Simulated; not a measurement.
Kinetic energies: the exact non-interacting value of the Kohn-Sham orbitals and orbital-free approximations, in hartree. Species: Cu [Ar] 3d10 4s1; Ga2+ [Ar] 3d10 4s1; Te4+ [Kr] 4d10 5s2; Rb [Kr] 5s1; O+ [He] 2s2 2p3. Calculated with a radial shooting solver on a logarithmic mesh with Libxc functionals: non-relativistic Kohn-Sham, r2SCAN, spin-polarised, spherical densities, point nucleus; meta-GGA in the generalised Kohn-Sham scheme. Every spin shell is full or empty, so the densities are truly spherical. Functionals are evaluated on that one density, not self-consistently.

| functional | Cu | Ga2+ | Te4+ | Rb | O+ |
|---|---|---|---|---|---|
| exact | 1639.32 | 1922.62 | 6608.62 | 2938.53 | 74.3980 |
| Thomas-Fermi | 1533.9 | 1802.6 | 6263.2 | 2768.1 | 67.824 |
| von Weizsacker | 819.10 | 939.44 | 2715.0 | 1350.2 | 58.568 |
| TF + vW | 2353.0 | 2742.0 | 8978.2 | 4118.3 | 126.39 |
| TF + vW/9 | 1624.9 | 1907.0 | 6564.9 | 2918.1 | 74.331 |
| TF + vW/5 | 1697.7 | 1990.5 | 6806.2 | 3038.2 | 79.537 |
| LC94 | 1637.4 | 1921.6 | 6613.9 | 2940.5 | 74.564 |
| APBEK | 1638.9 | 1923.3 | 6617.3 | 2942.7 | 74.622 |
| revAPBEK | 1642.9 | 1927.8 | 6628.8 | 2948.9 | 75.075 |
| Perdew 92 | 1625.1 | 1907.2 | 6565.4 | 2918.4 | 74.344 |
| Thakkar | 1630.3 | 1912.8 | 6570.8 | 2924.9 | 74.597 |
| Pearson | 1617.6 | 1899.0 | 6549.3 | 2908.4 | 72.241 |
| LKT | 2027.6 | 2367.4 | 7860.9 | 3572.8 | 106.80 |
| PG1 | 1947.0 | 2275.0 | 7592.2 | 3439.5 | 101.76 |
| DePristo-Kress | 1636.1 | 1919.8 | 6602.9 | 2937.0 | 74.012 |
| Ernzerhof | 1631.4 | 1914.3 | 6582.9 | 2928.0 | 75.377 |

Run times: 5 timed runs behind this took 0.15 to 0.32 s of wall time each (median 0.28 s), on one thread (processor not recorded).
